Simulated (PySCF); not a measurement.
PySCF input:

```python
from pyscf import gto, scf, dft

mol = gto.M(
    atom='''
    Ga    0.03908312    0.00901922    0.02739589
    H    -0.34102489   -1.49850867   -0.35503713
    H    -0.87055175    1.21891281   -0.49423555
    ''',
    basis='def2-tzvpd',
    charge=-1,
    spin=0,
    verbose=4,
)

mf = dft.RKS(mol, xc='m062x').density_fit(auxbasis='def2-universal-jkfit')
mf.grids.level = 4
mf.conv_tol = 1e-9
mf.max_cycle = 100
mf.max_memory = 1500
mf.kernel()
if not mf.converged:
    mf = mf.newton()
    mf.kernel(mf.make_rdm1())
mf.analyze()
```

**Question.** Predict the final energy.

**Answer.** -1925.99334 Eh (M06-2X/def2-TZVPD).

This state (charge -1, singlet) is run at the relaxed geometry of the species with charge 0 and multiplicity 2.
